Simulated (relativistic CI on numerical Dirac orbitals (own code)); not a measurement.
## Electric-dipole transitions in Fm54+

These numbers are calculated, not measured: Dirac-Coulomb-Breit CI, KLI orbitals optimised for each configuration, model QED (radiative potential, 1s self-energy scaled to tabulated hydrogen-like ionisation energies), unscaled Slater integrals (own radial code, finite nucleus).

Configurations in the expansion (outside the closed core [Ar] 3d10): 4s²4p⁶4d¹⁰, 4s²4p⁶4d⁹4f, 4s²4p⁵4d¹⁰4f, 4s4p⁶4d¹⁰4f, 4s²4p⁶4d⁹5s, 4s²4p⁶4d⁹5p, 4s²4p⁶4d⁹5d, 4s²4p⁵4d¹⁰5s, 4s²4p⁶4d⁹5f, 4s²4p⁵4d¹⁰5p, 4s²4p⁶4d⁹5g, 4s²4p⁶4d⁹6s, 4s²4p⁵4d¹⁰5d, 4s4p⁶4d¹⁰5s, 4s²4p⁶4d⁹6p, 4s²4p⁵4d¹⁰5f, 4s²4p⁶4d⁹6d, 4p⁶4d¹⁰4f², 4p⁶4d⁹4f³, 4p⁵4d¹⁰4f³, 4p⁶4d⁹4f²5s, 4p⁶4d⁹4f²5p, 4p⁶4d⁹4f²5d. Double excitations out of closed p, d and f shells are left out; levels of such configurations are missing from the list, as are those of other unlisted configurations, and high levels can miss mixing partners. These lack a partner that the ground configuration has and come out too high: 4s²4p⁵4d¹⁰5s, 4s²4p⁶4d⁹5f, 4s²4p⁵4d¹⁰5p, 4s²4p⁶4d⁹5g, 4s²4p⁶4d⁹6s.

```tsv
λ vac (Å)	Lower	Upper	A (s⁻¹)	log gf	S velocity/length
7.5843	4s²4p⁶4d¹⁰ ¹S0 [1]	4s²4p⁶4d⁹5f ¹P°1 [94]	7.02e+13	0.26	0.94
7.9407	4s²4p⁶4d¹⁰ ¹S0 [1]	4s²4p⁶4d⁹5f ¹P°1 [84]	9.93e+13	0.45	0.94
9.0747	4s²4p⁶4d⁹4f ³P°1 [3]	4s²4p⁶4d⁹5g ³D2 [101]	3.29e+13	0.31	0.94
9.0833	4s²4p⁶4d⁹4f ³F°2 [15]	4s²4p⁶4d⁹5g ³G3 [118]	3.39e+13	0.47	0.96
9.0874	4s²4p⁶4d⁹4f ³H°4 [14]	4s²4p⁶4d⁹5g ³I5 [116]	6.50e+13	0.95	0.97
9.0946	4s²4p⁶4d⁹4f ³D°2 [5]	4s²4p⁶4d⁹5g ³F3 [104]	3.29e+13	0.46	0.96
9.1008	4s²4p⁶4d⁹4f ³H°5 [4]	4s²4p⁶4d⁹5g ³I6 [102]	6.47e+13	1.02	0.97
9.1099	4s²4p⁶4d⁹4f ³F°3 [6]	4s²4p⁶4d⁹5g ³G4 [105]	4.39e+13	0.69	0.97
9.1124	4s²4p⁶4d⁹4f ³G°4 [7]	4s²4p⁶4d⁹5g ³H5 [107]	5.48e+13	0.88	0.97
9.1159	4s²4p⁶4d⁹4f ³G°4 [7]	4s²4p⁶4d⁹5g ³G4 [105]	1.59e+13	0.25	0.96
9.1205	4s²4p⁶4d⁹4f ³D°2 [5]	4s²4p⁶4d⁹5g ³D2 [101]	2.68e+13	0.22	0.94
9.1218	4s²4p⁶4d⁹4f ³G°3 [16]	4s²4p⁶4d⁹5g ³H4 [122]	5.47e+13	0.79	0.97
9.1231	4s²4p⁶4d⁹4f ³F°3 [6]	4s²4p⁶4d⁹5g ³F3 [104]	2.05e+13	0.25	0.95
9.2304	4s²4p⁶4d⁹4f ³P°2 [17]	4s²4p⁶4d⁹5g ³D3 [117]	3.76e+13	0.53	0.94
9.2306	4s²4p⁶4d⁹4f ¹D°2 [9]	4s²4p⁶4d⁹5g ¹F3 [106]	4.51e+13	0.61	0.95
9.2382	4s²4p⁶4d⁹4f ³H°6 [8]	4s²4p⁶4d⁹5g ³I7 [103]	6.61e+13	1.10	0.97
9.2443	4s²4p⁶4d⁹4f ³H°5 [18]	4s²4p⁶4d⁹5g ³I6 [119]	6.59e+13	1.04	0.97
9.2517	4s²4p⁶4d⁹4f ³F°3 [19]	4s²4p⁶4d⁹5g ³F4 [124]	5.37e+13	0.79	0.96
9.2544	4s²4p⁶4d⁹4f ³F°4 [10]	4s²4p⁶4d⁹5g ³G5 [108]	5.54e+13	0.89	0.96
9.2570	4s²4p⁶4d⁹4f ³G°4 [20]	4s²4p⁶4d⁹5g ³H5 [126]	6.07e+13	0.93	0.97
9.2661	4s²4p⁶4d⁹4f ³G°5 [11]	4s²4p⁶4d⁹5g ³H6 [109]	5.91e+13	1.00	0.97
9.2700	4s²4p⁶4d⁹4f ³D°3 [12]	4s²4p⁶4d⁹5g ¹G4 [110]	5.10e+13	0.77	0.97
9.3280	4s²4p⁶4d⁹4f ³D°1 [13]	4s²4p⁶4d⁹5g ¹D2 [111]	4.16e+13	0.43	0.98
16.599	4s²4p⁶4d⁹4f ³H°5 [18]	4s²4p⁵4d¹⁰4f ³G4 [41]	1.26e+13	0.67	0.94
16.617	4s²4p⁶4d⁹4f ³H°4 [14]	4s²4p⁵4d¹⁰4f ³G3 [38]	1.31e+13	0.58	0.94
26.751	4s²4p⁶4d¹⁰ ¹S0 [1]	4s²4p⁶4d⁹4f ¹P°1 [21]	1.09e+13	0.55	0.70
31.992	4s²4p⁶4d⁹4f ³H°5 [4]	4s²4p⁵4d¹⁰4f ³G4 [23]	2.42e+12	0.52	0.88
32.020	4s²4p⁶4d⁹4f ³H°6 [8]	4s²4p⁵4d¹⁰4f ³G5 [26]	2.34e+12	0.60	0.88
32.060	4s²4p⁶4d⁹4f ³G°5 [11]	4s²4p⁵4d¹⁰4f ³F4 [28]	1.75e+12	0.39	0.88
32.132	4s²4p⁶4d⁹4f ³G°4 [7]	4s²4p⁵4d¹⁰4f ³F3 [25]	1.92e+12	0.32	0.88
```

Terms are leading LS components. Brackets give the number of a level in order of energy, since labels repeat. The list gives strong lines, with weight on those to low levels, among the lowest 400 of 2658 levels, so that lines to higher ones, which can be the strongest, are missing. Levels whose partners in the same complex of configurations lie outside the list can be far off, and so can their lines. Rates are taken at the computed energies, electric ones in the length gauge. A velocity-to-length ratio far from 1 marks an uncertain rate.

At this charge energies of transitions that change n are usually good to better than 1 %, and those within a shell (Δn = 0) to a few per cent.

LS names give the leading component of a level, which can be under half, so a name can repeat, a term be missing and a line seem to break the LS rules.

Run time: the run behind this needed 4.9 s of wall time on one thread of AMD EPYC 7R43 (Zen 3). The host was shared with other jobs.
